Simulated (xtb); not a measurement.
xtb input (GFN1-xTB):

```bash
xtb mol.xyz --gfn 1 --sp --chrg 0 --uhf 0
```
mol.xyz:
```
6

B      0.00046236     0.01056595     0.81325036
B     -0.00046236    -0.01056595    -0.81325036
H      1.01413362     0.01099510     1.44912932
H     -1.01248534     0.02667211     1.45007783
H      0.00700754     0.99439047    -1.46277208
H     -0.00865582    -1.03205767    -1.43643507
```

Output:

```
           -------------------------------------------------
          |                Calculation Setup                |
           -------------------------------------------------

           -------------------------------------------------
          |                 G F N 1 - x T B                 |
           -------------------------------------------------

        Reference                      10.1021/acs.jctc.7b00118
      * Hamiltonian:
        H0-scaling (s, p, d)           1.850000    2.250000    2.000000
        zeta-weighting                 0.000000
      * Dispersion:
        s8                             2.400000
        a1                             0.630000
        a2                             5.000000
        s9                             0.000000
      * Repulsion:
        kExp                           1.500000
        rExp                           1.000000
      * Coulomb:
        alpha                          2.000000
        third order                    atomic
        anisotropic                    false
      * Halogen bond correction:
        rad-scale                      1.300000
        damping                        0.440000

          ...................................................
          :                      SETUP                      :
          :.................................................:
          :  # basis functions                  16          :
          :  # atomic orbitals                  16          :
          :  # shells                           12          :
          :  # electrons                        10          :
          :  # halogen bonds                     0          :
          :  max. iterations                   250          :
          :  Hamiltonian                  GFN1-xTB          :
          :  restarted?                      false          :
          :  GBSA solvation                  false          :
          :  PC potential                    false          :
          :  electronic temp.          300.0000000     K    :
          :  accuracy                    1.0000000          :
          :  -> integral cutoff          0.2500000E+02      :
          :  -> integral neglect         0.1000000E-07      :
          :  -> SCF convergence          0.1000000E-05 Eh   :
          :  -> wf. convergence          0.2000000E-04 e    :
          :  Broyden damping             0.4000000          :
          :  net charge                          0          :
          :  unpaired electrons                  0          :
          ...................................................

 iter      E             dE          RMSdq      gap      omega  full diag
   1     -4.9248599 -0.492486E+01  0.771E+00    4.37       0.0  T
   2     -4.9340704 -0.921047E-02  0.457E+00    4.27       1.0  T
   3     -4.9353401 -0.126970E-02  0.952E-01    4.12       1.0  T
   4     -4.9337384  0.160174E-02  0.134E+00    4.28       1.0  T
   5     -4.9368320 -0.309368E-02  0.308E-02    4.19       1.3  T
   6     -4.9368338 -0.179188E-05  0.134E-03    4.18      30.4  T
   7     -4.9368338 -0.331970E-08  0.581E-04    4.18      70.3  T
   8     -4.9368338 -0.553146E-09  0.483E-06    4.18    8446.9  T
   9     -4.9368338 -0.506262E-13  0.630E-10    4.18  100000.0  T

   *** convergence criteria satisfied after 9 iterations ***

         #    Occupation            Energy/Eh            Energy/eV
      -------------------------------------------------------------
         1        2.0000           -0.5782277             -15.7344
         2        2.0000           -0.5413273             -14.7303
         3        2.0000           -0.4676892             -12.7265
         4        2.0000           -0.4676892             -12.7265
         5        2.0000           -0.4366612             -11.8822 (HOMO)
         6                         -0.2828994              -7.6981 (LUMO)
         7                         -0.2828994              -7.6981
         8                         -0.0884744              -2.4075
         9                         -0.0721436              -1.9631
        10                         -0.0558017              -1.5184
       ...                                ...                  ...
        16                          0.4307205              11.7205
      -------------------------------------------------------------
                  HL-Gap            0.1537618 Eh            4.1841 eV
             Fermi-level           -0.3597803 Eh           -9.7901 eV

 SCC (total)                   0 d,  0 h,  0 min,  0.005 sec
 SCC setup                      ...        0 min,  0.000 sec (  3.272%)
 Dispersion                     ...        0 min,  0.000 sec (  2.168%)
 classical contributions        ...        0 min,  0.000 sec (  1.141%)
 integral evaluation            ...        0 min,  0.001 sec ( 21.614%)
 iterations                     ...        0 min,  0.002 sec ( 36.075%)
 molecular gradient             ...        0 min,  0.002 sec ( 30.458%)
 printout                       ...        0 min,  0.000 sec (  4.823%)

         :::::::::::::::::::::::::::::::::::::::::::::::::::::
         ::                     SUMMARY                     ::
         :::::::::::::::::::::::::::::::::::::::::::::::::::::
         :: total energy              -4.875307029655 Eh    ::
         :: gradient norm              0.020698707773 Eh/a0 ::
         :: HOMO-LUMO gap              4.184071008531 eV    ::
         ::.................................................::
         :: SCC energy                -4.936833837429 Eh    ::
         :: -> electrostatic           0.001657558004 Eh    ::
         :: repulsion energy           0.062401731691 Eh    ::
         :: dispersion energy         -0.000874923917 Eh    ::
         :: halogen bond corr.         0.000000000000 Eh    ::
         :: add. restraining           0.000000000000 Eh    ::
         :: total charge               0.000000000000 e     ::
         :::::::::::::::::::::::::::::::::::::::::::::::::::::

           -------------------------------------------------
          |                Property Printout                |
           -------------------------------------------------

    * Orbital Energies and Occupations

         #    Occupation            Energy/Eh            Energy/eV
      -------------------------------------------------------------
         1        2.0000           -0.5782277             -15.7344
         2        2.0000           -0.5413273             -14.7303
         3        2.0000           -0.4676892             -12.7265
         4        2.0000           -0.4676892             -12.7265
         5        2.0000           -0.4366612             -11.8822 (HOMO)
         6                         -0.2828994              -7.6981 (LUMO)
         7                         -0.2828994              -7.6981
         8                         -0.0884744              -2.4075
         9                         -0.0721436              -1.9631
        10                         -0.0558017              -1.5184
        11                         -0.0558017              -1.5184
        12                          0.1625036               4.4219
        13                          0.2761499               7.5144
        14                          0.3625874               9.8665
        15                          0.3625874               9.8665
        16                          0.4307205              11.7205
      -------------------------------------------------------------
                  HL-Gap            0.1537618 Eh            4.1841 eV
             Fermi-level           -0.3597803 Eh           -9.7901 eV

  Mulliken/CM5 charges         n(s)   n(p)   n(d)
     1B     0.12550 -0.08119   1.074  1.800  0.000
     2B     0.12550 -0.08119   1.074  1.800  0.000
Note: The following floating-point exceptions are signalling: IEEE_DENORMAL
normal termination of xtb
     3H    -0.06275  0.04060   1.063  0.000  0.000
     4H    -0.06275  0.04060   1.063  0.000  0.000
     5H    -0.06275  0.04060   1.063  0.000  0.000
     6H    -0.06275  0.04060   1.063  0.000  0.000

Wiberg/Mayer (AO) data.
largest (>0.10) Wiberg bond orders for each atom

 ---------------------------------------------------------------------------
     #   Z sym  total        # sym  WBO       # sym  WBO       # sym  WBO
 ---------------------------------------------------------------------------
     1   5 B    3.112 --     2 B    1.130     3 H    0.941     4 H    0.941
     2   5 B    3.112 --     1 B    1.130     6 H    0.941     5 H    0.941
     3   1 H    0.998 --     1 B    0.941
     4   1 H    0.998 --     1 B    0.941
     5   1 H    0.998 --     2 B    0.941
     6   1 H    0.998 --     2 B    0.941
 ---------------------------------------------------------------------------

Topologies differ in total number of bonds
Writing topology from bond orders to xtbtopo.mol

 dipole moment from electron density (au)
     X       Y       Z
  -0.0000  -0.0000  -0.0000  total (Debye):    0.000

           -------------------------------------------------
          | TOTAL ENERGY               -4.875307029655 Eh   |
          | GRADIENT NORM               0.020698707773 Eh/α |
          | HOMO-LUMO GAP               4.184071008531 eV   |
           -------------------------------------------------

------------------------------------------------------------------------
------------------------------------------------------------------------
 total:
 SCF:
```
